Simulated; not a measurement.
Geometry optimisation, UKS PBE/def2-SVP.

input.yaml

```yaml
crystal:
  periodic: [false, false, false]
  atoms:
    - { symbol: Ge, position_ang: [-0.225417, -0.016259, 0.233907] }
    - { symbol: H, position_ang: [1.139841, -0.044777, 1.035794] }
    - { symbol: O, position_ang: [1.486762, 0.113457, -0.785735] }
    - { symbol: H, position_ang: [1.923109, -0.767588, -0.740618] }
    - { symbol: C, position_ang: [-0.954464, 1.673499, -0.399955] }
    - { symbol: H, position_ang: [-2.049063, 1.7021, -0.239227] }
    - { symbol: H, position_ang: [-0.494956, 2.506847, 0.165086] }
    - { symbol: H, position_ang: [-0.730716, 1.803773, -1.475363] }
    - { symbol: C, position_ang: [-0.921632, -1.714793, -0.454271] }
    - { symbol: H, position_ang: [-1.797533, -2.016491, 0.152001] }
    - { symbol: H, position_ang: [-1.22279, -1.615512, -1.515295] }
    - { symbol: H, position_ang: [-0.154655, -2.510227, -0.379397] }
    - { symbol: F, position_ang: [-0.777085, -0.066032, 1.965274] }
magnetization:
  spin_polarized: true
  initial_magnetization: 1
basis:
  gaussian: { orbitals: def2-SVP }
hamiltonian:
  xc: pbe
relax:
  f_tol: 0.03
  max_steps: 50
```

Command:

```bash
$ dft run input.yaml --threads 4 --pin off --max-ram 5120MiB --backend cpu --events-out ev --progress --plain --runs-dir out
```

Q: Where does it end, and by what steps?

A: The run converged. The force dipped under the threshold on the way, but the program's further checks kept it going. After 33 steps the energy has fallen by 1.211 eV; H2 moved furthest, 1.95 Å. Parted: Ge1–H2 (1.58 → 2.98 Å), Ge1–O3 (2.00 → 2.84 Å). Joined: H2–O3 (1.86 → 0.98 Å).

```csv
step,energy less start (eV),largest force component (eV/Å),accepted
0,0.0000,1.182,yes
2,-0.1032,0.264,yes
4,-0.1139,0.123,yes
6,-0.1192,0.205,yes
8,-0.1455,0.265,yes
10,-0.5410,1.976,yes
12,-1.0424,1.632,yes
14,-1.1080,2.043,no
16,-1.1750,0.229,yes
18,-1.1815,0.430,yes
20,-1.1445,1.535,no
22,-1.1964,0.475,yes
24,-1.2044,0.299,yes
26,-1.2095,0.010,yes
28,-1.2102,0.060,yes
30,-1.2105,0.037,yes
32,-1.2108,0.046,yes
33,-1.2109,0.002,yes
```

```xyz
13
Properties=species:S:1:pos:R:3
Ge -0.458 -0.109 0.713
H 2.182 0.632 -0.465
O 1.777 -0.042 -1.045
H 2.118 -0.875 -0.664
C -1.011 1.575 -0.175
H -2.105 1.531 -0.352
H -0.788 2.455 0.458
H -0.477 1.663 -1.140
C -1.044 -1.686 -0.339
H -2.147 -1.633 -0.452
H -0.563 -1.654 -1.336
H -0.785 -2.633 0.171
F -1.476 -0.177 2.187
```

Whether the end is a true minimum wasn't checked by a vibrational analysis.

Time of the run: 37 s on 4 threads of AMD EPYC 9R45 96-Core Processor (Zen 5), with other jobs on the host, peak memory 0.23 GiB.
